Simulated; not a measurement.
Reactions of C8H18, SMILES `CCCCC(C)(C)C`.

Program: an electronic-structure code. Geometries: PBE0-D4/def2-TZVP. ΔE: electronic, gas phase. CBS: MP2 limit from def2 TZ/QZ plus the TZ coupled-cluster correction, frozen cores. This one scheme is used for every species. def2 core potentials past Kr. For I outer-core shells are correlated without core-valence functions, which leaves a few kJ/mol of doubt a bond. Each species was taken in one conformer, which may not be the lowest.

(1) Order these by ΔE at CCSD(T)/CBS, lowest first. (Best estimate.)
A. `CCCCC(C)(C)C` → `CCCC` + `C=C(C)C`
B. `CCCCC(C)(C)C` + `CC(F)S` → `CSC(C)F` + `CCCC(C)(C)C`
C. `CCCCC(C)(C)C` → `CCCC(CC)CC`
D. `CCCCC(C)(C)C` + `O[SiH3]` → `CCCO[SiH3]` + `CC(C)(C)C`
E. `CCCCC(C)(C)C` + H–F → `CCCCF` + `CC(C)C`
F. `CCCCC(C)(C)C` + HI → `CC(C)(C)I` + `CCCC`

Largest T1 diagnostic: 0.011, for `CC(F)S`.

## Answers

(1) F (-2.9 kcal/mol), B (+1.1 kcal/mol), C (+3.4 kcal/mol), D (+9.4 kcal/mol), E (+11.8 kcal/mol), A (+22.8 kcal/mol).

Wall-clock times of runs on species here: PBE0-D4/def2-TZVP vibrational analysis (9 runs), 1.2 s to 4.3 min each. They ran on 2 to 4 threads of various AMD EPYC, Arm Neoverse and Intel Xeon processors (where recorded), plus one NVIDIA H100 GPU for one of the runs. Some shared hosts and GPUs; development build.
